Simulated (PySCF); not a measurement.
H5ClGaNO2 (SMILES N.[OH][Ga]([OH])[Cl]), singlet, geometry from GFN2-xTB (such geometries of metal compounds can be far from the true shape); B3LYP/6-31G, IEF-PCM(chloroform) (PySCF).

PySCF was given this input:
```python
from pyscf import gto, scf, dft, solvent

mol = gto.M(
    atom='''
Ga   -0.20498620    0.02780058    0.09533582
Cl    1.73530240    0.70364888    0.52113486
O    -0.86459157   -1.26734205    1.08843750
H    -0.72949161   -1.34762690    2.02800577
O    -1.33734602    1.16785233   -0.62363647
H    -1.38574854    2.09253539   -0.39970606
N    -0.31057376   -1.21609165   -1.63814074
H    -1.31835456   -1.36742347   -1.60491071
H     0.15498207   -2.11694116   -1.56517248
H    -0.07743896   -0.77583380   -2.52434276
''',
    basis='6-31g',
    verbose=3,
)

mf = dft.RKS(mol)
mf.xc = 'b3lyp'
mf = mf.PCM()
mf.with_solvent.method = 'IEF-PCM'
mf.with_solvent.eps = 4.7113
mf.with_solvent.vdw_scale = 1.1
mf.kernel()
mf.analyze()
```

By default, `analyze()` takes populations in meta-Löwdin orthogonalised orbitals, so the charges it prints under the heading "Mulliken atomic charges" are meta-Löwdin charges, not plain Mulliken ones.

Question: What does PySCF print? Leave out banner, timings and long lists.

Answer: 
```
WARN: PCM is an experimental feature. It is still in testing.
Features and APIs may be changed in the future.

converged SCF energy = -2593.07401248469
**** MO energy ****
MO #1   energy= -372.499626572471  occ= 2
MO #2   energy= -101.494550849045  occ= 2
MO #3   energy= -45.8901012637495  occ= 2
MO #4   energy= -40.6462128466054  occ= 2
MO #5   energy= -40.6452048928941  occ= 2
MO #6   energy= -40.6434755133934  occ= 2
MO #7   energy= -19.1093865914944  occ= 2
MO #8   energy= -19.1093255074696  occ= 2
MO #9   energy= -14.3645734264907  occ= 2
MO #10  energy= -9.43191450640289  occ= 2
MO #11  energy= -7.19185164393694  occ= 2
MO #12  energy= -7.18600453220364  occ= 2
MO #13  energy= -7.18573100030441  occ= 2
MO #14  energy= -5.47948607737142  occ= 2
MO #15  energy= -3.76552366222638  occ= 2
MO #16  energy= -3.76356497502354  occ= 2
MO #17  energy= -3.76052372173759  occ= 2
MO #18  energy= -0.970385298137109 occ= 2
MO #19  energy= -0.963847709093322 occ= 2
MO #20  energy= -0.908194571226595 occ= 2
MO #21  energy= -0.836138519485492 occ= 2
MO #22  energy= -0.79847372230832  occ= 2
MO #23  energy= -0.798086395935015 occ= 2
MO #24  energy= -0.793705313708275 occ= 2
MO #25  energy= -0.792362568907381 occ= 2
MO #26  energy= -0.771205894267929 occ= 2
MO #27  energy= -0.526927904272272 occ= 2
MO #28  energy= -0.51392288157196  occ= 2
MO #29  energy= -0.497155933879822 occ= 2
MO #30  energy= -0.447999187191988 occ= 2
MO #31  energy= -0.399055237382453 occ= 2
MO #32  energy= -0.362897970610568 occ= 2
MO #33  energy= -0.329926275473734 occ= 2
MO #34  energy= -0.319275383050056 occ= 2
MO #35  energy= -0.307365404654629 occ= 2
MO #36  energy= -0.29466657975423  occ= 2
MO #37  energy= -0.286150307976604 occ= 2
MO #38  energy= -0.277687135728132 occ= 2
MO #39  energy= -0.00137753354992887 occ= 0
MO #40  energy= 0.0465086696856813 occ= 0
MO #41  energy= 0.0617834435598508 occ= 0
MO #42  energy= 0.0778317318890567 occ= 0
MO #43  energy= 0.115037423369751  occ= 0
MO #44  energy= 0.141361789652724  occ= 0
MO #45  energy= 0.142925990206434  occ= 0
MO #46  energy= 0.155379650951461  occ= 0
 ** Mulliken atomic charges  **
charge of    0Ga =      0.81056
charge of    1Cl =     -0.36736
charge of    2O =     -0.73169
charge of    3H =      0.33316
charge of    4O =     -0.73163
charge of    5H =      0.33324
charge of    6N =     -0.44737
charge of    7H =      0.27141
charge of    8H =      0.26490
charge of    9H =      0.26478
Dipole moment(X, Y, Z, Debye): -0.93267, -2.21950, -2.91552
```
